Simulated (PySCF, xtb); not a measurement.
C2H3ClF2Si, SMILES F/C=C\[Si@H](F)Cl. Other conformers were not sampled.

Harmonic wavenumbers (cm⁻¹) from xtb with GFN2-xTB at its own minimum, in rising order: 20, 113, 142, 180, 235, 372, 505, 579, 635, 663, 755, 763, 812, 881, 1017, 1190, 1291, 1682, 2398, 3057, 3081.

### Question
What does PBE-D3(BJ)/def2-SVP in PySCF 2.14.0 give at its own minimum? (Estimate from the structure and the level; the computed values follow.)

### Answer
20, 123, 155, 216, 272, 412, 524, 605, 740, 746, 799, 810, 892, 926, 1007, 1206, 1325, 1647, 2238, 3101, 3131. Paired by order, the mean absolute difference is 44 cm⁻¹ and the zero-point energies are 29.1 and 29.9 kcal/mol.
